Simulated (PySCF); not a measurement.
A side-by-side comparison of computed properties.

First species: C₂H₈FPSi₂.
Z-matrix (Å and degrees, GFN2-xTB geometry), rows numbered from 1:
```
F 
C   1  1.3697
C   2  1.3255  1  118.11
Si  3  1.8775  2  124.77  1   179.98
Si  2  1.8963  1  111.48  3  -179.98
P   5  2.2422  2  107.77  1   107.88
H   3  1.0845  2  117.37  1     0.20
H   4  1.4649  3  107.45  2   160.28
H   4  1.4672  3  108.82  2   -81.17
H   4  1.4632  3  110.42  2    39.82
H   5  1.4660  2  109.75  1  -134.98
H   5  1.4672  2  105.91  1   -15.22
H   6  1.3853  5   95.51  2   -74.37
H   6  1.3847  5   94.50  2  -167.10
```

Second species: C7H9P.
InChI=1S/C7H9P/c1-2-6-8(5-1)7-3-4-7/h1-2,5-7H,3-4H2

Levels: B3LYP/def2-SVPD for dipole moment, HOMO energy, LUMO energy, HOMO–LUMO gap, static isotropic polarisability and electronic spatial extent ⟨r²⟩ about the centre of nuclear charge; TDDFT B3LYP/def2-SVPD for lowest singlet excitation; TDA B3LYP/def2-SVPD for lowest triplet excitation (Tamm–Dancoff); GFN2-xTB for rotational constant A and rotational constant C. Geometries: GFN2-xTB. All species are isolated and taken at one optimised geometry, non-relativistic unless stated; the electronic structure was computed with PySCF and density fitting.

The conformers computed, where there is a choice (atom-mapped SMILES and torsion angles):
- `[F:1]/[C:2](=[CH:3]/[SiH3:4])[SiH2:5][PH2:6]`: F1–C2–Si5–P6 108°, H–P6–Si5–C2 -74°, H–P6–Si5–C2 -167°
- `[cH:1]1[cH:2][cH:3][p:4]([CH:5]2[CH2:6][CH2:7]2)[cH:8]1`: C3–P4–C5–C6 169°

(1) Which has the higher LUMO energy?

(2) Which has the higher rotational constant C?

(3) Which of the two has the higher HOMO–LUMO gap, and by how much?

(4) Which has the higher ⟨r²⟩?

(5) Which of the two has the higher T1 energy, and by how much?

(6) Which has the higher dipole moment?

(7) Which of the two has the higher HOMO energy, and by how much?

(8) Which of the two has the higher S1 energy, and by how much?

Results:

(1) The first: -1.28 eV against -1.40 eV, a difference of 0.12 eV.

(2) The second: 1.074 GHz against 0.861 GHz, a difference of 0.213 GHz.

(3) The first: 6.06 eV against 4.99 eV, a difference of 1.07 eV.

(4) The first: 1369 bohr² against 1166 bohr², a difference of 203 bohr².

(5) The first: 3.93 eV against 2.93 eV, a difference of 1.00 eV.

(6) The second: 1.17 D against 0.93 D, a difference of 0.24 D.

(7) The second: -6.39 eV against -7.34 eV, a difference of 0.95 eV.

(8) The first: 5.37 eV against 4.45 eV, a difference of 0.92 eV.

On the first: The 8 singlets span 5.37 to 6.83 eV, and their oscillator strengths add up to 0.41. The principal polarisabilities are 89.8, 105.5 and 125.2 au; their mean is the isotropic value.

On the second: No computed singlet falls in the visible range (750 to 380 nm, 1.65 to 3.26 eV); S1 lies 1.19 eV above its blue end. The principal polarisabilities are 77.2, 97.6 and 134.3 au; their mean is the isotropic value.

Of two timed runs behind this (TDDFT B3LYP/def2-SVPD; inputs of 14 to 17 atoms), the shorter took 29 s of wall time and the longer 72 s, on one thread of AMD EPYC 9R14 or Intel Xeon at 2.5 GHz. The hosts were shared with other jobs, which can slow a run.
